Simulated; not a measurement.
Species: SiNH₄, charge 0, doublet.
wB97X-D3(BJ)/def2-SVP geometry:
```
N
H 1 1.0187
H 1 1.2782 2 104.67
H 3 0.9311 1 173.71 2 0.00
Si 1 1.6789 2 128.76 3 180.00
H 5 1.5252 1 98.17 2 -180.00
```
Charge 0, spin multiplicity 2.

Hartree-Fock and CCSD(T) correlation energies in hartree. UHF or UKS for unpaired electrons; spin-orbit terms are left out. Correlated methods leave the cores frozen. No relativity. The UHF reference of H4NSi (saddle point or complex, doublet) is spin-contaminated (<S^2> up to 0.07 over the pure value in the sets run).

```tsv
basis	X	E(HF)	E(corr, CCSD(T))
cc-pV(T+d)Z	3	-345.60384	-0.38648
cc-pV(Q+d)Z	4	-345.61142	-0.40670
cc-pV(5+d)Z	5	-345.61317	withheld
```

**Question.** Fit E(corr) = E∞ + A/X³ to X = 3 and 4, predict X = 5, and compare with the run.

**Answer.** A = (-0.38648 - (-0.40670))/(1/27 - 1/64) = 0.9443; E∞ = -0.40670 - A/64 = -0.42146; at X = 5, E∞ + A/125 = -0.41390. The run gave -0.41343, 0.47 mEh above the prediction. The same form on X = 4 and 5 gives E∞ = -0.42049, 0.96 mEh above the first estimate.
